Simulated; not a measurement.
The carbon ion C3+, 3 electrons, occupied as [He] 2s1.

Calculated with a radial shooting solver on a logarithmic mesh with Libxc functionals: scalar-relativistic Kohn-Sham, BP86, spin-polarised, spherical densities, point nucleus; open shells are filled with parallel spins first.

Energy parts (eV):
part                     energy
total                  -946.677
kinetic                 946.424
electron-nucleus      -2038.806
Hartree                 254.509
exchange-correlation   -108.803

Orbitals (lengths in bohr, moments of r in powers of bohr; <r^-3> diverges for s and p1/2):
orbital  occ.  eigenvalue (eV)  <r^-3>
1s up       1        -332.5123       -
1s down     1        -331.5584       -
2s up       1         -57.7064       -

The highest occupied level is 2s up at -57.706 eV. Summed over all electrons, <r^2> = 2.082 bohr^2, which gives a Langevin (diamagnetic) susceptibility term of -1.65 x 10^-6 cm^3/mol.

Run time: the calculation behind this took 0.05 s of wall time on one thread (processor not recorded).
